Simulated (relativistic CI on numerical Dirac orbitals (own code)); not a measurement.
Energy levels of Th48+

These numbers are calculated, not measured: Dirac-Coulomb-Breit CI, separate exchange-only KLI orbitals for each configuration, model QED, unscaled Slater integrals (own radial code, finite nucleus).

CI space (outside the closed core [Ar] 3d10): 4s²4p⁶4d⁶, 4s²4p⁶4d⁵4f, 4s²4p⁵4d⁷, 4s²4p⁴4d⁸, 4s4p⁶4d⁷, 4s4p⁶4d⁶4f, 4p⁶4d⁸, 4s4p⁵4d⁸, 4s²4p⁶4d⁵5s, 4s²4p⁶4d⁵5d, 4s²4p⁴4d⁷5s, 4s²4p⁶4d⁴5s², 4s4p⁶4d⁶5s, 4s²4p⁶4d⁵6s, 4p⁶4d⁷5s, 4s4p⁶4d⁵5s². Levels of other configurations are missing.

The lowest level is 4s²4p⁶4d⁶ ³F4, with 42 % of that term; Hund's rules for 4s²4p⁶4d⁶ give ⁵D with J = 4, of which the calculation keeps J, while another term leads.

```tsv
No.	Configuration	Term	J	E (eV)	%	Next component (%)	jj configuration (%)
1	4s²4p⁶4d⁶	³F	4	0.000	42	27 ⁵D	4d5/2^2 (99)
2	4s²4p⁶4d⁶	³P	2	3.732	38	22 ³D	4d5/2^2 (98)
3	4s²4p⁶4d⁶	³P	0	13.293	56	31 ¹S	4d5/2^2 (96)
4	4s²4p⁶4d⁶	⁵D	3	46.318	58	27 ³F	4d3/2^3 4d5/2^3 (98)
5	4s²4p⁶4d⁶	⁵D	4	47.143	46	23 ³H	4d3/2^3 4d5/2^3 (98)
6	4s²4p⁶4d⁶	⁵D	1	48.620	44	32 ³P	4d3/2^3 4d5/2^3 (99)
7	4s²4p⁶4d⁶	³G	5	51.922	62	38 ³H	4d3/2^3 4d5/2^3 (100)
8	4s²4p⁶4d⁶	³H	6	52.412	65	35 ¹I	4d3/2^3 4d5/2^3 (100)
9	4s²4p⁶4d⁶	³F	2	54.777	46	25 ³P	4d3/2^3 4d5/2^3 (98)
10	4s²4p⁶4d⁶	³D	3	55.885	34	25 ³G	4d3/2^3 4d5/2^3 (99)
11	4s²4p⁶4d⁶	³P	0	60.084	61	33 ¹S	4d3/2^3 4d5/2^3 (95)
12	4s²4p⁶4d⁶	³P	1	62.854	70	25 ³D	4d3/2^3 4d5/2^3 (99)
13	4s²4p⁶4d⁶	¹G	4	63.370	47	24 ³F	4d3/2^3 4d5/2^3 (98)
14	4s²4p⁶4d⁶	³D	2	63.471	28	24 ¹D	4d3/2^3 4d5/2^3 (96)
15	4s²4p⁶4d⁶	³F	3	64.089	57	38 ¹F	4d3/2^3 4d5/2^3 (100)
16	4s²4p⁶4d⁶	⁵D	2	95.503	65	23 ³P	4d3/2^2 4d5/2^4 (99)
17	4s²4p⁶4d⁶	⁵D	0	96.826	66	33 ¹S	4d3/2^2 4d5/2^4 (99)
18	4s²4p⁶4d⁶	³H	4	99.291	42	35 ³F	4d3/2^2 4d5/2^4 (99)
19	4s²4p⁶4d⁶	⁵D	3	100.527	34	20 ³D	4d3/2^2 4d5/2^4 (97)
20	4s²4p⁶4d⁶	³H	5	102.039	62	38 ³G	4d3/2^2 4d5/2^4 (100)
21	4s²4p⁶4d⁶	¹I	6	104.363	65	35 ³H	4d3/2^2 4d5/2^4 (100)
22	4s²4p⁶4d⁶	³F	3	105.095	43	37 ³G	4d3/2^2 4d5/2^4 (99)
23	4s²4p⁶4d⁶	³D	1	105.524	51	39 ³P	4d3/2^2 4d5/2^4 (98)
24	4s²4p⁶4d⁶	¹G	4	107.550	48	36 ³G	4d3/2^2 4d5/2^4 (99)
25	4s²4p⁶4d⁶	³F	2	107.744	35	32 ³P	4d3/2^2 4d5/2^4 (98)
26	4s²4p⁶4d⁶	³F	2	113.622	65	20 ³P	4d3/2^2 4d5/2^4 (99)
27	4s²4p⁶4d⁶	³F	4	116.635	61	34 ¹G	4d3/2^2 4d5/2^4 (99)
28	4s²4p⁶4d⁶	¹D	2	125.128	75	11 ³P	4d3/2^2 4d5/2^4 (98)
29	4s²4p⁶4d⁶	¹S	0	134.186	79	20 ³P	4d3/2^2 4d5/2^4 (97)
30	4s²4p⁶4d⁶	³P	1	148.351	58	42 ⁵D	4d3/2 4d5/2^5 (99)
31	4s²4p⁶4d⁶	¹G	4	155.734	35	24 ³F	4d3/2 4d5/2^5 (99)
32	4s²4p⁶4d⁶	³P	2	158.264	29	26 ¹D	4d3/2 4d5/2^5 (98)
33	4s²4p⁶4d⁶	³F	3	159.604	36	24 ¹F	4d3/2 4d5/2^5 (99)
34	4s²4p⁶4d⁶	³P	0	204.698	62	23 ¹S	4d5/2^6 (99)
35	4s²4p⁶4d⁵4f	³H°	4	263.813	19	18 ³G°	4d5/2 4f5/2 (94)
36	4s²4p⁶4d⁵4f	³F°	3	265.311	18	17 ³G°	4d5/2 4f5/2 (92)
37	4s²4p⁶4d⁵4f	³F°	2	267.868	23	16 ³D°	4d5/2 4f5/2 (95)
38	4s²4p⁶4d⁵4f	⁵D°	1	270.410	23	21 ³D°	4d5/2 4f5/2 (86)
39	4s²4p⁵4d⁷	⁵G°	6	270.489	59	32 ³H°	4p3/2^3 4d5/2^3 (93)
40	4s²4p⁶4d⁵4f	³G°	5	270.525	17	17 ³H°	4d5/2 4f5/2 (82)
41	4s²4p⁶4d⁵4f	³P°	0	272.899	39	38 ⁵D°	4d5/2 4f5/2 (89)
42	4s²4p⁵4d⁷	³G°	5	272.979	38	30 ⁵F°	4p3/2^3 4d5/2^3 (82)
43	4s²4p⁵4d⁷	³D°	3	274.209	45	15 ³F°	4p3/2^3 4d5/2^3 (86)
44	4s²4p⁵4d⁷	³P°	0	275.248	55	32 ¹S°	4p3/2^3 4d5/2^3 (92)
45	4s²4p⁵4d⁷	³P°	2	276.535	22	16 ³D°	4p3/2^3 4d5/2^3 (58)
46	4s²4p⁵4d⁷	³F°	4	278.295	18	17 4s²4p⁶4d⁵4f ³F°	4d5/2 4f7/2 (57)
47	4s²4p⁶4d⁵4f	⁵G°	6	285.237	28	26 ³H°	4d5/2 4f7/2 (91)
48	4s²4p⁵4d⁷	³P°	2	285.988	32	28 ¹D°	4p3/2^3 4d5/2^3 (92)
49	4s²4p⁵4d⁷	³F°	4	286.299	47	20 ⁵D°	4p3/2^3 4d5/2^3 (84)
50	4s²4p⁵4d⁷	³F°	4	290.933	17	13 4s²4p⁶4d⁵4f ³F°	4p3/2^3 4d5/2^3 (41)
51	4s²4p⁵4d⁷	³D°	3	291.179	26	11 ⁵P°	4p3/2^3 4d5/2^3 (60)
52	4s²4p⁵4d⁷	³D°	3	292.206	33	8 ³F°	4p3/2^3 4d5/2^3 (62)
53	4s²4p⁶4d⁵4f	³G°	5	293.550	18	15 ³H°	4d5/2 4f7/2 (59)
54	4s²4p⁵4d⁷	³P°	1	294.517	18	15 4s²4p⁶4d⁵4f ³P°	4p3/2^3 4d5/2^3 (44)
55	4s²4p⁵4d⁷	³D°	3	295.808	15	14 4s²4p⁶4d⁵4f ³G°	4d5/2 4f7/2 (37)
56	4s²4p⁶4d⁵4f	³D°	2	295.926	16	14 ⁵D°	4d5/2 4f7/2 (44)
57	4s²4p⁵4d⁷	¹P°	1	296.805	18	17 ³D°	4p3/2^3 4d5/2^3 (63)
58	4s²4p⁶4d⁵4f	³D°	1	306.024	25	20 ⁵F°	4d5/2 4f7/2 (38)
59	4s²4p⁶4d⁵4f	⁵I°	4	308.287	20	19 ⁵F°	4d3/2^3 4d5/2^2 4f5/2 (93)
60	4s²4p⁶4d⁵4f	⁷F°	3	308.899	19	19 ³G°	4d3/2^3 4d5/2^2 4f5/2 (91)
61	4s²4p⁶4d⁵4f	⁷F°	2	310.250	22	18 ³F°	4d3/2^3 4d5/2^2 4f5/2 (88)
62	4s²4p⁶4d⁵4f	³P°	0	310.758	30	27 ⁷F°	4d3/2^3 4d5/2^2 4f5/2 (86)
63	4s²4p⁶4d⁵4f	³D°	1	311.739	28	24 ⁷F°	4d3/2^3 4d5/2^2 4f5/2 (82)
64	4s²4p⁶4d⁵4f	⁵I°	5	311.941	27	21 ³H°	4d3/2^3 4d5/2^2 4f5/2 (93)
65	4s²4p⁶4d⁵4f	³K°	6	312.275	28	27 ³I°	4d3/2^3 4d5/2^2 4f5/2 (95)
66	4s²4p⁶4d⁵4f	³I°	5	312.993	19	17 ³G°	4d3/2^3 4d5/2^2 4f5/2 (93)
67	4s²4p⁶4d⁵4f	⁵G°	3	313.567	22	20 ⁵H°	4d3/2^3 4d5/2^2 4f5/2 (92)
68	4s²4p⁶4d⁵4f	³G°	4	314.094	19	18 ⁵H°	4d3/2^3 4d5/2^2 4f5/2 (94)
69	4s²4p⁶4d⁵4f	⁵G°	2	314.209	47	16 ³F°	4d3/2^3 4d5/2^2 4f5/2 (94)
70	4s²4p⁶4d⁵4f	³K°	7	315.115	31	18 ³L°	4d3/2^3 4d5/2^2 4f5/2 (93)
```

Energies count from the lowest computed level; ° marks odd parity. Filled j subshells are mostly left out of the jj labels.

The mean weight of the leading LS term, summed over parents, in these 70 levels is 39 %, and that of the leading jj configuration (from the same eigenvectors) 88 %, so jj coupling describes them better and the LS labels are nominal.

At this charge energies of transitions that change n are usually good to better than 1 %, and those within a shell (Δn = 0) to a few per cent.

LS names give the leading component of a level, which can be under half, so a name can repeat, a term be missing and a line seem to break the LS rules.

Run time: the run behind this took 2.6 s of wall time on one thread (processor not recorded).
